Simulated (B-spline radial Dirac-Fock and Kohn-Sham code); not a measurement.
## Compton profile of Md⁴¹⁺

System: the Md⁴¹⁺ ion, configuration [Kr] 4d10 4f14.

Method: the impulse approximation on configuration-average Dirac-Fock orbitals. Computed with a radial B-spline solver. pz is in atomic units of momentum; subshell profiles are per electron, for a selection of subshells; open shells are spread over both j values by their weights.

```
 pz   J total   J 2p1/2   J 2p3/2   J 3d3/2   J 4f7/2
  0     2.263    0.0109    0.0137    0.0215    0.0384
0.8     2.256    0.0109    0.0137    0.0215    0.0384
  1     2.252    0.0109    0.0137    0.0215    0.0384
1.2     2.247    0.0109    0.0137    0.0215    0.0384
1.4     2.241    0.0109    0.0137    0.0215    0.0384
1.6     2.234    0.0109    0.0137    0.0215    0.0384
1.8     2.226    0.0109    0.0137    0.0215    0.0384
  2     2.217    0.0109    0.0137    0.0215    0.0384
2.5     2.189    0.0109    0.0137    0.0215    0.0384
  3     2.155    0.0109    0.0136    0.0215    0.0383
  4     2.064    0.0109    0.0136    0.0215    0.0383
  5     1.943    0.0109    0.0136    0.0214    0.0379
  7     1.631    0.0109    0.0136    0.0213    0.0355
 10     1.135    0.0108    0.0134    0.0206    0.0267
 15    0.6037    0.0105    0.0128    0.0173    0.0109
 20    0.3520   0.00989    0.0115    0.0123   0.00356
 30    0.1458   0.00786   0.00795   0.00441  0.000359
 40   0.07184   0.00553   0.00469   0.00136  4.38e-05
 60   0.02422   0.00230   0.00136  0.000143  1.32e-06
100  0.006095  0.000408  0.000128  4.38e-06    < 1e-6
```

J(0) = 2.263. The 4f7/2 subshell gives the largest part, 14 %.

Mean momentum ⟨p⟩ by subshell (a.u.): 1s1/2 135, 2s1/2 47.9, 2p1/2 61.6, 2p3/2 46.2, 3s1/2 23.3, 3p1/2 27.7, 3p3/2 23.1, 3d3/2 27.7, 3d5/2 26.5, 4s1/2 12.7, 4p1/2 14.3, 4p3/2 12.6, 4d3/2 14.2, 4d5/2 13.8, 4f5/2 15.3, 4f7/2 15.1.
